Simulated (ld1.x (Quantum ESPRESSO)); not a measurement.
Building the ultrasoft potential for Rh (LDA (PZ), scalar-relativistic).

ld1.x (Quantum ESPRESSO) 7.5 input, shortened:

```
&input
   title='Rh', zed=45., rel=1, dft='PZ', iswitch=3,
   config='[Kr] 4d8 5s0.75 5p0.25'
 /
 &inputp
   pseudotype=3, tm=.true., lloc=-1, rcloc=1.65,
   nlcc=.false.,
   which_augfun='PSQ', rmatch_augfun_nc=.true.
 /
6
4S  1  0   2.00   0.00  1.25  1.35  0.0
5S  2  0   0.75   0.00  1.25  1.35  0.0
4P  2  1   6.00   0.00  1.55  1.75  0.0
5P  3  1   0.25   0.00  1.55  1.75  0.0
4D  3  2   8.00   0.00  1.65  1.85  0.0
4D  3  2   0.00  -0.15  1.65  1.85  0.0
 &test
   configts(1)='4s2 4p6 4d8 5s0.75 5p0.25'
 /
```

All-electron outer shells of the reference configuration (LDA (PZ), scalar-relativistic, ld1.x):

```
shell  level (eV)  outermost node (bohr)  outermost maximum (bohr)
   3p     -483.01                   0.15                      0.34
   3d     -301.45                      –                      0.29
   4s      -83.02                   0.47                      0.88
   4p      -51.00                   0.47                      0.94
   4d       -6.60                   0.46                      1.15
   5s       -4.92                   1.19                      2.60
   5p       -1.26                   1.35                      3.74
```

Question: Does the generator finish with these settings?

Answer: Yes, a potential is produced and its reference levels are reproduced.

Question: Is the overlap operator S = 1 + Σ q|β⟩⟨β| positive definite (Bessel basis up to 400 Ry)?

Answer: No: its lowest eigenvalue is -3.562, in the p channel, so the generalised eigenproblem breaks down once the basis is large enough.

Its largest configuration-test error is -2064 meV (4s2 4p6 4d7 5s0 5p0), which is poor. Test run stopped at test 7 of 9 (negative rho).

The ghost test of this file was not conclusive. Its overlap operator is not positive definite in a basis up to 400 Ry (lowest eigenvalue p -3.56), so the file is unfit for use: the generalised eigenproblem breaks down once the basis is large enough, and its test numbers describe a broken file.

The run behind this took 3.5 s of wall time on one thread (processor not recorded).
